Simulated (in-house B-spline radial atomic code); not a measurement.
Radial electron density of Db⁺, [Rn] 5f14 6d2 7s2. Method: scalar-relativistic (X2C) SCAN, spin-polarised, spherical fractional occupations, Fermi nucleus of rms radius 5.95995 fm. Calculated with a radial B-spline atomic code at the basis-set limit.

One-electron X2C: radii and densities carry no picture-change correction, so inner-shell <1/r> comes out high (for 1s by about 2 % at Z = 33, 5 % at 54, 10 % at 75, 30 % at 118) and <r> low.

Columns: r (bohr), 4πr²n(r) (electrons per bohr), bar.

```
 0.00019     15.4 ###
 0.00024    20.07 ####
0.000303    25.77 #####
0.000382    32.69 #######
0.000482    41.11 ########
0.000608    51.22 ###########
0.000766    63.13 #############
0.000966    77.08 ################
 0.00122    93.04 ###################
 0.00154    110.6 #######################
 0.00194    128.9 ##########################
 0.00244    146.7 ##############################
 0.00308    162.7 #################################
 0.00389    174.3 ####################################
  0.0049    179.1 #####################################
 0.00618    175.6 ####################################
 0.00779    164.3 ##################################
 0.00983      149 ###############################
  0.0124    137.7 ############################
  0.0156    139.7 #############################
  0.0197    160.2 #################################
  0.0249    192.2 #######################################
  0.0313    214.5 ############################################
  0.0395    208.7 ###########################################
  0.0499    180.7 #####################################
  0.0629    168.3 ###################################
  0.0793    191.9 #######################################
     0.1    212.3 ############################################
   0.126    182.3 #####################################
   0.159    141.6 #############################
   0.201    150.2 ###############################
   0.253    158.9 #################################
   0.319    111.9 #######################
   0.402    66.69 ##############
   0.507     61.1 #############
    0.64     57.5 ############
   0.807    40.52 ########
    1.02    25.67 #####
    1.28    15.78 ###
    1.62    8.323 ##
    2.04    4.088 #
    2.57    2.151 
    3.24    1.118 
    4.09   0.4295 
    5.16      0.1 
    6.51  0.01241 
    8.21 0.0007362 
    10.3 2.011e-05
```

On this grid the curve has 4 maxima, near 0.0049, 0.0313, 0.1, 0.253 bohr.

The 6d up radial function P(r) = rR(r), positive near the nucleus:

```csv
r (bohr),P
0.0049,0.001041
0.00779,0.003261
0.0124,0.009865
0.0197,0.02754
0.0313,0.06711
0.0499,0.129
0.0793,0.1526
0.126,0.01506
0.201,-0.2019
0.319,-0.04489
0.507,0.3129
0.807,0.02169
1.28,-0.58
2.04,-0.7132
3.24,-0.4154
5.16,-0.1114
8.21,-0.009707
```

The run behind this took 0.61 s of wall time on one thread (processor not recorded).
